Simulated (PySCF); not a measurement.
A GIAO shielding run with PySCF 2.14 (density fitting, scalar relativity only through the core potential, gas phase) on Pt(CS)4 ([S+]#[C-]->[Pt](<-[C-]#[S+])(<-[C-]#[S+])<-[C-]#[S+], C4PtS4):

```
$ OMP_NUM_THREADS=1 python probes_run.py task.json out

{"job": {"kind": "nmr", "xc": "KT2", "basis": {"default": "pcSseg-1", "Pt": "def2-TZVP"}, "pop": false}, "charge": 0, "multiplicity": 1}
Pt     0.011074    -0.008081     0.000200
C     -0.004084    -0.013045     1.936379
S     -0.014951    -0.015998     3.480967
C      1.837978    -0.021313    -0.638755
S      3.295168    -0.032185    -1.149983
C     -0.883111     1.585802    -0.639478
S     -1.593139     2.858696    -1.150539
C     -0.899506    -1.582433    -0.664099
S     -1.616688    -2.840893    -1.200363
```

Hardware: 1 thread of an Intel Xeon, shared host.

**Question.** How large is the calculation?

**Answer.** 106 electrons, 204 basis functions and 1171 auxiliary functions.

**Question.** How long does it take, and how much memory does it need?

**Answer.** 120 s of wall time, with 15 SCF cycles; peak memory 1.1 GiB. Times on a shared host scatter by some tens of per cent.

**Question.** And these other runs on the same molecule and hardware: GIAO shielding at PBE0/pcSseg-1 (def2-TZVP on Pt)?

**Answer.** PBE0/pcSseg-1 (def2-TZVP on Pt): 204 functions, 3 min.
